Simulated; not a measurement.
Computed with B3LYP-D3(BJ)/def2-TZVP. In this run the bonds changed from the drawn structure [SiH3][C@@H]1C=[SiH]1. No frequencies were computed at this level; a stability line speaks of the orbitals, not of the geometry.

Input:
```yaml
crystal:
  periodic: [false, false, false]
  atoms:
    - { symbol: Si, position_ang: [-1.307884, 0.422724, -0.082446] }
    - { symbol: C, position_ang: [0.198104, -0.526597, 0.45323] }
    - { symbol: C, position_ang: [1.444387, 0.16263, 0.648809] }
    - { symbol: Si, position_ang: [1.462852, -0.802829, -0.881448] }
    - { symbol: H, position_ang: [-2.08123, 0.858745, 1.106577] }
    - { symbol: H, position_ang: [-0.973746, 1.618308, -0.896823] }
    - { symbol: H, position_ang: [-2.182567, -0.465179, -0.889128] }
    - { symbol: H, position_ang: [0.003837, -1.369173, 1.101992] }
    - { symbol: H, position_ang: [2.12391, -0.017424, 1.471052] }
    - { symbol: H, position_ang: [1.312334, 0.118795, -2.031815] }
basis:
  gaussian: { orbitals: def2-tzvp }
hamiltonian:
  xc: b3lyp
  dispersion: d3bj
relax:
  max_steps: 150
```

Output:

```
[...]
these checks for a lower state are left out or cut short: starts, cluster_reference, orbital_swaps, neighbouring_geometries, increment
1146 factors; their error is unknown
mean field -17926.25391540 eV, -658.7776805396 hartree, gradient 1.1e-5 eV, S^2 0.000000; 0 other end points of the search recorded, 0 dependent functions left out
reference -17926.25419518 eV, -658.7776908215 hartree; 23, 23 occupied and 149, 149 virtual orbitals, 1146 factors
relax step   5: F+E_penalty+E_count = -17926.73692338 eV  Δ(F+E_penalty+E_count) = -3.511e-1 eV  max|allowed force component| = 1.092e0 eV/Å  Δτ_max = 0.1913 Å  (37 SCF iters, accepted)
these checks for a lower state are left out or cut short: starts, cluster_reference, orbital_swaps, neighbouring_geometries, increment
1146 factors; their error is unknown
mean field -17926.50188917 eV, -658.7867934076 hartree, gradient 1.1e-5 eV, S^2 0.000000; 0 other end points of the search recorded, 0 dependent functions left out
reference -17926.50216956 eV, -658.7868037116 hartree; 23, 23 occupied and 149, 149 virtual orbitals, 1146 factors
relax step   6: F+E_penalty+E_count = -17926.98740684 eV  Δ(F+E_penalty+E_count) = -2.505e-1 eV  max|allowed force component| = 8.938e-1 eV/Å  Δτ_max = 0.1961 Å  (37 SCF iters, accepted)
these checks for a lower state are left out or cut short: starts, cluster_reference, orbital_swaps, neighbouring_geometries, increment
1146 factors; their error is unknown
mean field evaluation 64: about -17926.6349 eV, gradient 6.5e-3 eV
mean field -17926.67652486 eV, -658.7932111507 hartree, gradient 1.0e-5 eV, S^2 0.000000; 0 other end points of the search recorded, 0 dependent functions left out
reference -17926.67680654 eV, -658.7932215024 hartree; 23, 23 occupied and 149, 149 virtual orbitals, 1146 factors
relax step   7: F+E_penalty+E_count = -17927.15875829 eV  Δ(F+E_penalty+E_count) = -1.714e-1 eV  max|allowed force component| = 1.086e0 eV/Å  Δτ_max = 0.1951 Å  (38 SCF iters, accepted)
these checks for a lower state are left out or cut short: starts, cluster_reference, orbital_swaps, neighbouring_geometries, increment
1146 factors; their error is unknown
mean field -17926.69940006 eV, -658.7940517989 hartree, gradient 7.0e-6 eV, S^2 0.000000; 0 other end points of the search recorded, 0 dependent functions left out
reference -17926.69968119 eV, -658.7940621304 hartree; 23, 23 occupied and 149, 149 virtual orbitals, 1146 factors
relax step   8: F+E_penalty+E_count = -17927.17237755 eV  Δ(F+E_penalty+E_count) = -1.362e-2 eV  max|allowed force component| = 2.313e0 eV/Å  Δτ_max = 0.1980 Å  (37 SCF iters, accepted)
these checks for a lower state are left out or cut short: starts, cluster_reference, orbital_swaps, neighbouring_geometries, increment
1146 factors; their error is unknown
mean field -17926.75367493 eV, -658.7960463637 hartree, gradient 2.4e-5 eV, S^2 0.000000; 0 other end points of the search recorded, 0 dependent functions left out
reference -17926.75395299 eV, -658.7960565822 hartree; 23, 23 occupied and 149, 149 virtual orbitals, 1146 factors
relax step   9: F+E_penalty+E_count = -17927.22608426 eV  Δ(F+E_penalty+E_count) = -5.371e-2 eV  max|allowed force component| = 1.047e0 eV/Å  Δτ_max = 0.2000 Å  (36 SCF iters, accepted)
these checks for a lower state are left out or cut short: starts, cluster_reference, orbital_swaps, neighbouring_geometries, increment
1146 factors; their error is unknown
mean field -17926.83890072 eV, -658.7991783534 hartree, gradient 2.2e-5 eV, S^2 0.000000; 0 other end points of the search recorded, 0 dependent functions left out
reference -17926.83918158 eV, -658.7991886751 hartree; 23, 23 occupied and 149, 149 virtual orbitals, 1146 factors
relax step  10: F+E_penalty+E_count = -17927.30692060 eV  Δ(F+E_penalty+E_count) = -8.084e-2 eV  max|allowed force component| = 3.632e-1 eV/Å  Δτ_max = 0.1540 Å  (37 SCF iters, accepted)
these checks for a lower state are left out or cut short: starts, cluster_reference, orbital_swaps, neighbouring_geometries, increment
1146 factors; their error is unknown
mean field evaluation 96: about -17926.8400 eV, gradient 3.2e-1 eV
mean field -17926.84016422 eV, -658.7992247862 hartree, gradient 1.2e-5 eV, S^2 0.000000; 0 other end points of the search recorded, 0 dependent functions left out
reference -17926.84044386 eV, -658.7992350631 hartree; 23, 23 occupied and 149, 149 virtual orbitals, 1146 factors
relax step  11: F+E_penalty+E_count = -17927.31066023 eV  Δ(F+E_penalty+E_count) = -3.740e-3 eV  max|allowed force component| = 4.230e-1 eV/Å  Δτ_max = 0.0520 Å  (33 SCF iters, accepted)
these checks for a lower state are left out or cut short: starts, cluster_reference, orbital_swaps, neighbouring_geometries, increment
1146 factors; their error is unknown
mean field -17926.84592654 eV, -658.7994365478 hartree, gradient 1.4e-5 eV, S^2 0.000000; 0 other end points of the search recorded, 0 dependent functions left out
reference -17926.84620762 eV, -658.7994468774 hartree; 23, 23 occupied and 149, 149 virtual orbitals, 1146 factors
relax step  12: F+E_penalty+E_count = -17927.31228300 eV  Δ(F+E_penalty+E_count) = -1.623e-3 eV  max|allowed force component| = 2.850e-1 eV/Å  Δτ_max = 0.0916 Å  (32 SCF iters, accepted)
these checks for a lower state are left out or cut short: starts, cluster_reference, orbital_swaps, neighbouring_geometries, increment
1146 factors; their error is unknown
mean field -17926.85963097 eV, -658.7999401761 hartree, gradient 2.3e-5 eV, S^2 0.000000; 0 other end points of the search recorded, 0 dependent functions left out
reference -17926.85991092 eV, -658.7999504644 hartree; 23, 23 occupied and 149, 149 virtual orbitals, 1146 factors
relax step  13: F+E_penalty+E_count = -17927.32824042 eV  Δ(F+E_penalty+E_count) = -1.596e-2 eV  max|allowed force component| = 7.832e-2 eV/Å  Δτ_max = 0.0662 Å  (32 SCF iters, accepted)
these checks for a lower state are left out or cut short: starts, cluster_reference, orbital_swaps, neighbouring_geometries, increment
1146 factors; their error is unknown
mean field -17926.86269709 eV, -658.8000528542 hartree, gradient 2.2e-5 eV, S^2 0.000000; 0 other end points of the search recorded, 0 dependent functions left out
reference -17926.86297662 eV, -658.8000631267 hartree; 23, 23 occupied and 149, 149 virtual orbitals, 1146 factors
relax step  14: F+E_penalty+E_count = -17927.33361854 eV  Δ(F+E_penalty+E_count) = -5.378e-3 eV  max|allowed force component| = 9.854e-2 eV/Å  Δτ_max = 0.0674 Å  (31 SCF iters, accepted)
these checks for a lower state are left out or cut short: starts, cluster_reference, orbital_swaps, neighbouring_geometries, increment
1146 factors; their error is unknown
mean field evaluation 128: about -17926.8648 eV, gradient 2.1e-5 eV
mean field -17926.86481426 eV, -658.8001306586 hartree, gradient 2.1e-5 eV, S^2 0.000000; 0 other end points of the search recorded, 0 dependent functions left out
reference -17926.86509346 eV, -658.8001409189 hartree; 23, 23 occupied and 149, 149 virtual orbitals, 1146 factors
relax step  15: F+E_penalty+E_count = -17927.33819721 eV  Δ(F+E_penalty+E_count) = -4.579e-3 eV  max|allowed force component| = 2.735e-1 eV/Å  Δτ_max = 0.1394 Å  (32 SCF iters, accepted)
these checks for a lower state are left out or cut short: starts, cluster_reference, orbital_swaps, neighbouring_geometries, increment
1146 factors; their error is unknown
mean field -17926.84629882 eV, -658.7994502286 hartree, gradient 1.5e-5 eV, S^2 0.000000; 0 other end points of the search recorded, 0 dependent functions left out
reference -17926.84657737 eV, -658.7994604654 hartree; 23, 23 occupied and 149, 149 virtual orbitals, 1146 factors
relax step  16: F+E_penalty+E_count = -17927.32314120 eV  Δ(F+E_penalty+E_count) = +1.506e-2 eV  max|allowed force component| = 7.484e-1 eV/Å  Δτ_max = 0.0767 Å  (33 SCF iters, rejected (line search))
these checks for a lower state are left out or cut short: starts, cluster_reference, orbital_swaps, neighbouring_geometries, increment
1146 factors; their error is unknown
mean field -17926.86901882 eV, -658.8002851735 hartree, gradient 2.2e-5 eV, S^2 0.000000; 0 other end points of the search recorded, 0 dependent functions left out
reference -17926.86929822 eV, -658.8002954413 hartree; 23, 23 occupied and 149, 149 virtual orbitals, 1146 factors
relax step  17: F+E_penalty+E_count = -17927.34176930 eV  Δ(F+E_penalty+E_count) = -3.572e-3 eV  max|allowed force component| = 6.568e-2 eV/Å  Δτ_max = 0.0383 Å  (32 SCF iters, accepted)
these checks for a lower state are left out or cut short: starts, cluster_reference, orbital_swaps, neighbouring_geometries, increment
1146 factors; their error is unknown
mean field -17926.86961603 eV, -658.8003071203 hartree, gradient 2.1e-5 eV, S^2 0.000000; 0 other end points of the search recorded, 0 dependent functions left out
reference -17926.86989549 eV, -658.8003173904 hartree; 23, 23 occupied and 149, 149 virtual orbitals, 1146 factors
relax step  18: F+E_penalty+E_count = -17927.34249521 eV  Δ(F+E_penalty+E_count) = -7.259e-4 eV  max|allowed force component| = 2.111e-2 eV/Å  Δτ_max = 0.0274 Å  (33 SCF iters, accepted)
these checks for a lower state are left out or cut short: starts, cluster_reference, orbital_swaps, neighbouring_geometries, increment
1146 factors; their error is unknown
mean field -17926.86976305 eV, -658.8003125235 hartree, gradient 2.1e-5 eV, S^2 0.000000; 0 other end points of the search recorded, 0 dependent functions left out
reference -17926.87004283 eV, -658.8003228051 hartree; 23, 23 occupied and 149, 149 virtual orbitals, 1146 factors
relax step  19: F+E_penalty+E_count = -17927.34215610 eV  Δ(F+E_penalty+E_count) = +3.391e-4 eV  max|allowed force component| = 5.413e-2 eV/Å  Δτ_max = 0.0208 Å  (33 SCF iters, rejected (line search))
these checks for a lower state are left out or cut short: starts, cluster_reference, orbital_swaps, neighbouring_geometries, increment
1146 factors; their error is unknown
mean field evaluation 160: about -17926.8699 eV, gradient 1.3e-4 eV
mean field -17926.86986097 eV, -658.8003161219 hartree, gradient 2.1e-5 eV, S^2 0.000000; 0 other end points of the search recorded, 0 dependent functions left out
reference -17926.87014050 eV, -658.8003263945 hartree; 23, 23 occupied and 149, 149 virtual orbitals, 1146 factors
relax step  20: F+E_penalty+E_count = -17927.34264113 eV  Δ(F+E_penalty+E_count) = -1.459e-4 eV  max|allowed force component| = 7.275e-3 eV/Å  Δτ_max = 0.0103 Å  (32 SCF iters, accepted)
these checks for a lower state are left out or cut short: starts, cluster_reference, orbital_swaps, neighbouring_geometries, increment
1146 factors; their error is unknown
mean field -17926.86995807 eV, -658.8003196901 hartree, gradient 2.0e-5 eV, S^2 0.000000; 0 other end points of the search recorded, 0 dependent functions left out
reference -17926.87023769 eV, -658.8003299661 hartree; 23, 23 occupied and 149, 149 virtual orbitals, 1146 factors
relax step  21: F+E_penalty+E_count = -17927.34267986 eV  Δ(F+E_penalty+E_count) = -3.872e-5 eV  max|allowed force component| = 2.037e-2 eV/Å  Δτ_max = 0.0179 Å  (32 SCF iters, accepted)
these checks for a lower state are left out or cut short: starts, cluster_reference, orbital_swaps, neighbouring_geometries, increment
1146 factors; their error is unknown
mean field -17926.86992490 eV, -658.8003184711 hartree, gradient 2.1e-5 eV, S^2 0.000000; 0 other end points of the search recorded, 0 dependent functions left out
reference -17926.87020450 eV, -658.8003287465 hartree; 23, 23 occupied and 149, 149 virtual orbitals, 1146 factors
relax step  22: F+E_penalty+E_count = -17927.34265568 eV  Δ(F+E_penalty+E_count) = +2.418e-5 eV  max|allowed force component| = 1.962e-2 eV/Å  Δτ_max = 0.0066 Å  (33 SCF iters, rejected (line search))
these checks for a lower state are left out or cut short: starts, cluster_reference, orbital_swaps, neighbouring_geometries, increment
1146 factors; their error is unknown
mean field -17926.86998609 eV, -658.8003207201 hartree, gradient 2.1e-5 eV, S^2 0.000000; 0 other end points of the search recorded, 0 dependent functions left out
reference -17926.87026566 eV, -658.8003309939 hartree; 23, 23 occupied and 149, 149 virtual orbitals, 1146 factors
relax step  23: F+E_penalty+E_count = -17927.34272126 eV  Δ(F+E_penalty+E_count) = -4.140e-5 eV  max|allowed force component| = 1.318e-3 eV/Å  Δτ_max = 0.0033 Å  (34 SCF iters, accepted)
1146 factors; their error is unknown
mean field evaluation 192: about -17926.8255 eV, gradient 4.9e-1 eV
mean field -17926.86998609 eV, -658.8003207201 hartree, gradient 5.8e-5 eV, S^2 0.000000; 1 other end points of the search recorded, 0 dependent functions left out
reference -17926.87026566 eV, -658.8003309938 hartree; 23, 23 occupied and 149, 149 virtual orbitals, 1146 factors
Total energy: -17927.34300082 eV, -658.8177036907 hartree
Atom 0 at    -1.302030     0.397478    -0.145909 Å, force     0.001013     0.001318     0.000186 eV/Å
Atom 1 at     0.162758    -0.217422     0.873198 Å, force     0.000536    -0.000131     0.000955 eV/Å
Atom 2 at     1.415217    -0.488172     0.453804 Å, force    -0.001229    -0.000521     0.000438 eV/Å
Atom 3 at     2.077398    -0.341693    -1.304518 Å, force     0.001112     0.000488    -0.000408 eV/Å
Atom 4 at    -2.435245     0.530499     0.803203 Å, force     0.000317     0.000254    -0.000150 eV/Å
Atom 5 at    -1.043917     1.724240    -0.746504 Å, force    -0.000252    -0.000880     0.000339 eV/Å
Atom 6 at    -1.692445    -0.565293    -1.198547 Å, force    -0.000259    -0.000726    -0.000467 eV/Å
Atom 7 at    -0.057201    -0.364751     1.933518 Å, force     0.000098    -0.000103    -0.000370 eV/Å
Atom 8 at     2.118288    -0.836009     1.212503 Å, force    -0.000580     0.000301    -0.000103 eV/Å
Atom 9 at     0.757173     0.161124    -1.880747 Å, force    -0.000756     0.000001    -0.000421 eV/Å
Dipole moment:    -0.055257    -0.030279     0.243707 e Å
```

Cost: around 2.1 core-minutes (rough).
